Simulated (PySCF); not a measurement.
# From a computed spectrum to the compound

A species of 33 atoms with charge -1 has these harmonic modes (PBE0, small Gaussian bases with core potentials, PySCF 2.14.0):

| cm⁻¹ | km/mol | symmetry |
| --- | --- | --- |
| 22 | 0.0 | a1 |
| 65 | 2.9 | e1 |
| 65 | 2.9 | e1 |
| 172 | 4.5 | e1 |
| 172 | 4.5 | e1 |
| 180 | 0.0 | a1 |
| 182 | 0.0 | e1 |
| 182 | 0.0 | e1 |
| 219 | 125.8 | a2 |
| 234 | 0.0 | e2 |
| 234 | 0.0 | e2 |
| 262 | 0.0 | e2 |
| 262 | 0.0 | e2 |
| 353 | 0.0 | e2 |
| 353 | 0.0 | e2 |
| 368 | 0.0 | e2 |
| 368 | 0.0 | e2 |
| 528 | 0.0 | e3 |
| 528 | 0.0 | e3 |
| 538 | 0.0 | e3 |
| 538 | 0.0 | e3 |
| 596 | 0.0 | b1 |
| 606 | 0.0 | b2 |
| 689 | 357.5 | a2 |
| 705 | 0.0 | a1 |
| 750 | 0.0 | e1 |
| 750 | 0.0 | e1 |
| 763 | 12.0 | e1 |
| 763 | 12.0 | e1 |
| 774 | 16.7 | a2 |
| 774 | 0.0 | e3 |
| 774 | 0.0 | e3 |
| 778 | 0.0 | e3 |
| 778 | 0.0 | e3 |
| 778 | 0.0 | a1 |
| 811 | 0.0 | e2 |
| 811 | 0.0 | e2 |
| 834 | 0.0 | e2 |
| 834 | 0.0 | e2 |
| 907 | 0.0 | e3 |
| 907 | 0.0 | e3 |
| 912 | 0.0 | e3 |
| 912 | 0.0 | e3 |
| 926 | 0.0 | e1 |
| 926 | 0.0 | e1 |
| 930 | 44.6 | e1 |
| 930 | 44.6 | e1 |
| 938 | 0.0 | b1 |
| 940 | 0.0 | b2 |
| 997 | 0.0 | b1 |
| 998 | 0.0 | b2 |
| 1198 | 0.0 | e2 |
| 1198 | 0.0 | e2 |
| 1201 | 0.0 | e2 |
| 1201 | 0.0 | e2 |
| 1305 | 0.0 | b2 |
| 1306 | 0.0 | b1 |
| 1314 | 0.0 | e3 |
| 1314 | 0.0 | e3 |
| 1315 | 0.0 | e3 |
| 1315 | 0.0 | e3 |
| 1388 | 0.0 | a1 |
| 1388 | 0.0 | a2 |
| 1444 | 0.2 | e1 |
| 1444 | 0.2 | e1 |
| 1445 | 3.0 | e1 |
| 1445 | 3.0 | e1 |
| 1541 | 0.0 | e2 |
| 1541 | 0.0 | e2 |
| 1545 | 0.0 | e2 |
| 1545 | 0.0 | e2 |
| 1547 | 0.0 | e3 |
| 1547 | 0.0 | e3 |
| 1550 | 0.0 | e3 |
| 1550 | 0.0 | e3 |
| 1676 | 0.0 | b2 |
| 1685 | 0.0 | b1 |
| 3154 | 0.0 | b1 |
| 3154 | 0.0 | b2 |
| 3158 | 0.0 | e3 |
| 3158 | 0.0 | e3 |
| 3158 | 0.0 | e3 |
| 3158 | 0.0 | e3 |
| 3171 | 0.0 | e2 |
| 3171 | 0.0 | e2 |
| 3172 | 0.0 | e2 |
| 3172 | 0.0 | e2 |
| 3186 | 0.8 | e1 |
| 3186 | 0.8 | e1 |
| 3187 | 127.3 | e1 |
| 3187 | 127.3 | e1 |
| 3195 | 8.5 | a2 |
| 3196 | 0.0 | a1 |

Task: Which species is it, and in which structure?

Result: [Eu(COT)2]− (singlet in the valence; each metal's 4f electrons, 6 of them, lie in its core potential, out of spins and levels):
```xyz
33

Eu    0.0000    0.0000    0.0000
C     1.7835    0.4795    2.0002
C     0.9220    1.6002    2.0002
C    -0.4795    1.7835    2.0002
C    -1.6002    0.9220    2.0002
C    -1.7835   -0.4795    2.0002
C    -0.9220   -1.6002    2.0002
C     0.4795   -1.7835    2.0002
C     1.6002   -0.9220    2.0002
H     2.8366    0.7626    1.9048
H     1.4665    2.5450    1.9048
H    -0.7626    2.8366    1.9048
H    -2.5450    1.4665    1.9048
H    -2.8366   -0.7626    1.9048
H    -1.4665   -2.5450    1.9048
H     0.7626   -2.8366    1.9048
H     2.5450   -1.4665    1.9048
C     1.7835   -0.4795   -2.0002
C     0.9220   -1.6002   -2.0002
C    -0.4795   -1.7835   -2.0002
C    -1.6002   -0.9220   -2.0002
C    -1.7835    0.4795   -2.0002
C    -0.9220    1.6002   -2.0002
C     0.4795    1.7835   -2.0002
C     1.6002    0.9220   -2.0002
H     2.8366   -0.7626   -1.9048
H     1.4665   -2.5450   -1.9048
H    -0.7626   -2.8366   -1.9048
H    -2.5450   -1.4665   -1.9048
H    -2.8366    0.7626   -1.9048
H    -1.4665    2.5450   -1.9048
H     0.7626    2.8366   -1.9048
H     2.5450    1.4665   -1.9048
```
Ideal gas at 298.15 K and 1 bar: S = 516.5 J/(mol K), Cp = 270.1 J/(mol K), H − H(0 K) = 43.2 kJ/mol (rigid rotor, harmonic modes, spin degeneracy alone, that of the 4f electrons in the core included; the modes under 60 cm⁻¹ make these uncertain). An lcecp potential fixes the number of 4f electrons, so in runs with it no electron can move into or out of that shell.
 This is one of several that fit.

Time and hardware: the PySCF run behind this (33 atoms in its input) needed 28 min of wall time on 8 threads of Arm Neoverse V2. The host was shared with other jobs.
